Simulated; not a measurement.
Born–Oppenheimer molecular dynamics of ClF₄GeH (7 atoms, charge 0, multiplicity 1). It starts at the highest image of a converged band, a first-order saddle point between two minima.

These are results of an electronic-structure code, RKS PBE0/def2-SVP, not measurements.

| Property | Result |
| --- | --- |
| ensemble | NVE (velocity Verlet) |
| time step | 0.5 fs |
| steps asked | 162 |
| starting velocities drawn for | 300 K |
| seed | 10426 |

Frames 2.5 fs apart, positions in Å.

Velocities at 30 fs (Å/ps):

```
Ge 4.15 0.21 2.38
F -0.05 1.44 -8.95
F 4.42 -2.21 -4.96
F -2.13 -1.67 0.97
F -3.66 5.12 3.32
Cl -6.34 -1.76 0.33
H -49.06 -3.71 -1.35
```

```xyz
7
Properties=species:S:1:pos:R:3 time_fs=30 energy_less_start_eV=-0.286 T=742
Ge -0.182 -0.006 0.054
F 0.036 0.175 1.728
F 1.512 -0.180 -0.309
F -0.635 1.466 -0.755
F -0.683 -1.333 -0.875
Cl -2.506 -0.165 1.029
H -2.043 0.023 2.226
7
Properties=species:S:1:pos:R:3 time_fs=32.5 energy_less_start_eV=-0.267 T=713
Ge -0.171 -0.005 0.059
F 0.036 0.178 1.707
F 1.522 -0.185 -0.321
F -0.640 1.460 -0.752
F -0.693 -1.321 -0.867
Cl -2.523 -0.169 1.029
H -2.163 0.016 2.230
7
Properties=species:S:1:pos:R:3 time_fs=35 energy_less_start_eV=-0.275 T=725
Ge -0.158 -0.003 0.062
F 0.037 0.182 1.693
F 1.530 -0.189 -0.333
F -0.645 1.452 -0.746
F -0.705 -1.311 -0.859
Cl -2.542 -0.174 1.029
H -2.267 0.018 2.272
7
Properties=species:S:1:pos:R:3 time_fs=37.5 energy_less_start_eV=-0.286 T=743
Ge -0.144 0.000 0.062
F 0.039 0.187 1.687
F 1.536 -0.193 -0.344
F -0.650 1.443 -0.739
F -0.719 -1.303 -0.850
Cl -2.562 -0.179 1.029
H -2.363 0.024 2.319
7
Properties=species:S:1:pos:R:3 time_fs=40 energy_less_start_eV=-0.349 T=840
Ge -0.128 0.003 0.059
F 0.041 0.192 1.689
F 1.540 -0.196 -0.354
F -0.654 1.431 -0.730
F -0.735 -1.297 -0.842
Cl -2.584 -0.184 1.030
H -2.458 0.025 2.318
7
Properties=species:S:1:pos:R:3 time_fs=42.5 energy_less_start_eV=-0.421 T=952
Ge -0.112 0.007 0.054
F 0.044 0.198 1.699
F 1.543 -0.198 -0.365
F -0.658 1.420 -0.720
F -0.752 -1.293 -0.834
Cl -2.608 -0.190 1.032
H -2.546 0.026 2.284
7
Properties=species:S:1:pos:R:3 time_fs=45 energy_less_start_eV=-0.476 T=1036
Ge -0.094 0.010 0.047
F 0.048 0.203 1.715
F 1.545 -0.200 -0.375
F -0.663 1.409 -0.710
F -0.771 -1.290 -0.825
Cl -2.633 -0.195 1.032
H -2.623 0.035 2.278
7
Properties=species:S:1:pos:R:3 time_fs=47.5 energy_less_start_eV=-0.509 T=1087
Ge -0.076 0.014 0.039
F 0.052 0.209 1.734
F 1.549 -0.201 -0.385
F -0.668 1.400 -0.700
F -0.789 -1.289 -0.815
Cl -2.659 -0.201 1.032
H -2.689 0.056 2.310
7
Properties=species:S:1:pos:R:3 time_fs=50 energy_less_start_eV=-0.493 T=1064
Ge -0.058 0.016 0.032
F 0.056 0.214 1.753
F 1.554 -0.202 -0.396
F -0.673 1.393 -0.691
F -0.808 -1.287 -0.804
Cl -2.687 -0.207 1.033
H -2.743 0.076 2.320
7
Properties=species:S:1:pos:R:3 time_fs=52.5 energy_less_start_eV=-0.485 T=1050
Ge -0.040 0.018 0.024
F 0.060 0.219 1.769
F 1.562 -0.203 -0.407
F -0.679 1.390 -0.683
F -0.827 -1.285 -0.791
Cl -2.716 -0.213 1.035
H -2.786 0.090 2.284
7
Properties=species:S:1:pos:R:3 time_fs=55 energy_less_start_eV=-0.450 T=997
Ge -0.022 0.020 0.018
F 0.063 0.223 1.781
F 1.573 -0.204 -0.419
F -0.686 1.391 -0.676
F -0.844 -1.282 -0.776
Cl -2.745 -0.219 1.037
H -2.821 0.109 2.251
7
Properties=species:S:1:pos:R:3 time_fs=57.5 energy_less_start_eV=-0.457 T=1007
Ge -0.006 0.020 0.014
F 0.067 0.225 1.787
F 1.588 -0.205 -0.433
F -0.694 1.394 -0.670
F -0.860 -1.278 -0.760
Cl -2.775 -0.226 1.038
H -2.851 0.145 2.265
```

Of the whole run (81 fs, mean temperature of the second half 1054 K): The conserved energy stayed within 0.032 meV per atom of its start (net change 0.0059 meV per atom), so the integration is sound. The kinetic energy rose, since the run started high on the potential surface and went downhill. It ends in pieces (ClH + F4Ge), so much of that is their flight and rotation, not heat. A run of 0.081 ps of so small a system gives no equilibrium averages. The orbitals stay closed-shell, which can raise the energy where a bond breaks towards radicals; this wasn't checked here.

The run took 11 min on 2 threads of Intel(R) Xeon(R) Platinum 8175M CPU @ 2.50GHz (Skylake/Cascade Lake) (shared host), peak memory 0.31 GiB.
